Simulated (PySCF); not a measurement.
Structure elucidation problem

The spectra below were simulated for a compound C₆H₁₀O.

¹H NMR (400 MHz, computed): δ 5.93 (m, 1H), 5.53 (m, 1H), 5.36 (m, 1H), 5.25 (m, 1H), 5.18 (m, 1H), 4.29 (s, 2H), 3.13 (d, 2H), -0.01 (br s, 1H).

¹³C{¹H} NMR (computed): δ 158.3, 146.2, 123.9, 119.0, 68.8, 43.4.

Method: shieldings: GIAO PBE0/pcSseg-1, structure optimised with GFN2-xTB, in PySCF 2.14 (no solvent, equivalent nuclei averaged, a single conformation, no relativistic terms).

Shifts are taken against calculated references (same method and geometry level): ¹H (σ = 31.72 ppm), ¹³C (σ = 186.93 ppm) vs TMS.

Question: Which of these isomers gave the spectra?
A. C=C(C)C(=C)CO
B. C=C(C)[C@@H]1CCO1
C. CC(C)(C)C=C=O
D. C=CCC(=C)CO

Answer: D. 

1. The formula gives 2 degrees of unsaturation (no ring in the answer).
2. 6 carbon signals for 6 carbons: no two carbons are equivalent.
3. Carbon types of the structure: 1 × C, 1 × CH, 4 × CH2, leaving 1 H on heteroatoms.
4. δC 158.3: fully substituted alkene carbon; the olefinic region.
5. δC 146.2: alkene CH; an sp2 carbon of a C=C bond.
6. δC 123.9, 119.0: terminal =CH2 carbon; an sp2 carbon of a C=C bond.
7. δC 68.8: allylic sp3 CH2 bonded to O; pulled downfield by the heteroatom.
8. δC 43.4: allylic sp3 CH2; saturated and bonded to C and H only.

The others: CC(C)(C)C=C=O would give 4 carbon signals, not 6; C=C(C)C(=C)CO would give 6 signals for carbon-bound and other non-exchanging H, not 7; C=C(C)[C@@H]1CCO1 would give 8 signals for carbon-bound and other non-exchanging H, not 7.

Exchangeable OH/NH protons stand at their gas-phase positions; hydrogen bonding in a real sample shifts them, mostly to higher δ. Shifts are as computed. Against solution values, carbons near 30 ppm lie about +3 ppm off and those near 130 ppm about +5 ppm (rms about the fit 2.1 ppm; single classes can miss by 10 ppm). Of 1328 compounds with measured shifts, 309 miss one by over three times the rms of a fit or turn the order of signals round; such compounds aren't used in these exercises. Signals without a measured value on file couldn't be tested in this way; 1H shifts scatter by 0.2 ppm about their fit, and single ones miss by 0.5 ppm. No couplings were computed; multiplicities are counted from neighbouring protons, with m where these are inequivalent, close in shift, in a saturated or five-membered ring or joined by F or P, and br s for small geminal =CH2 splittings.

Run times: 4 timed runs behind this (PBE0/pcSseg-1 NMR shielding; inputs of 17 atoms) needed 16 to 62 s of wall time each, on one thread of various AMD EPYC, Arm Neoverse and Intel Xeon processors. The hosts were shared, so the times are rough.
